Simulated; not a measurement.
Reactions of AlBH8OSi2 (`[BH2][Al]([SiH3])[O][SiH3]`).

Isolated molecules relaxed with PBE0-D4/def2-TZVP; ΔE leaves out vibrations. CCSD(T)/CBS adds triple-zeta CCSD(T) − MP2 to the extrapolated MP2 energy (def2 sets, frozen cores). This one scheme is used for every species. DFT in def2-TZVPP. For As, Ga, Se outer-core shells are correlated without core-valence functions, which leaves a few kJ/mol of doubt a bond. Scalar relativity is left out up to krypton. One conformer a species, not always the lowest.

```
                                                                                               reaction  ωB97X-V (kJ/mol)  B2PLYP (kJ/mol)  CCSD(T)/CBS(def2) (kJ/mol)
`[BH2][Al]([SiH3])[O][SiH3]` + `[OH][Ga]([OH])[SH]` → `[OH][Ga]([SH])[O][SiH3]` + `[BH2][AlH][O][SiH3]`               -91              -96                         -92
                           `[BH2][Al]([SiH3])[O][SiH3]` + `CSCS` → `CSCS[SiH3]` + `[BH2][AlH][O][SiH3]`               -49              -48                         -51
                 `[BH2][Al]([SiH3])[O][SiH3]` + `C[SiH](S)Cl` → `BS[SiH](C)Cl` + `[SiH3][O][AlH][SiH3]`              -121             -124                        -123
                      `[BH2][Al]([SiH3])[O][SiH3]` + `NB[SeH]` → `NB[Se][SiH3]` + `[BH2][AlH][O][SiH3]`               -48              -49                         -52
                             `[BH2][Al]([SiH3])[O][SiH3]` + `NBO` → `OBN[SiH3]` + `[BH2][AlH][O][SiH3]`               -37              -39                         -38
                               `[BH2][Al]([SiH3])[O][SiH3]` + `CCCO` → `BOCCC` + `[SiH3][O][AlH][SiH3]`              -182             -189                        -182
               `[BH2][Al]([SiH3])[O][SiH3]` + `C=CCN[SiH3]` → `BN([SiH3])CC=C` + `[SiH3][O][AlH][SiH3]`              -174             -178                        -177
       `[BH2][Al]([SiH3])[O][SiH3]` + `O[SiH2][SiH2]O` → `O[SiH2][SiH2]O[SiH3]` + `[BH2][AlH][O][SiH3]`               -93              -98                         -94
                   `[BH2][Al]([SiH3])[O][SiH3]` + `CCO[SiH3]` → `BC(C)O[SiH3]` + `[SiH3][O][AlH][SiH3]`               -21              -19                         -19
                    `[BH2][Al]([SiH3])[O][SiH3]` + `C[AsH]C` → `C[As](C)[SiH3]` + `[BH2][AlH][O][SiH3]`               -17              -18                         -20
```

Largest T1 diagnostic: 0.014, for `[OH][Ga]([OH])[SH]`.

Wall times of runs on species here (7 to 16 atoms): PBE0-D4/def2-TZVPP single point (23 runs), 1.8 to 6 s each on 2 to 4 threads; wB97X-V/def2-TZVPP single point (23 runs), 3.9 to 16 s each on 2 to 4 threads; PBE0-D4/def2-TZVP relaxation (23 runs), 14 s to 3.7 min each on 2 to 4 threads; CCSD(T)/def2-TZVPP single point (23 runs), 9 s to 6.5 min each on 2 to 4 threads, plus one NVIDIA H100 GPU for one of the runs; PBE0-D4/def2-TZVP vibrational analysis (18 runs), 62 s to 4.2 min each on 2 to 4 threads. They ran on various AMD EPYC, Arm Neoverse and Intel Xeon processors (where recorded). Some hosts and some GPUs were shared, so the times are rough. The program was a development build.
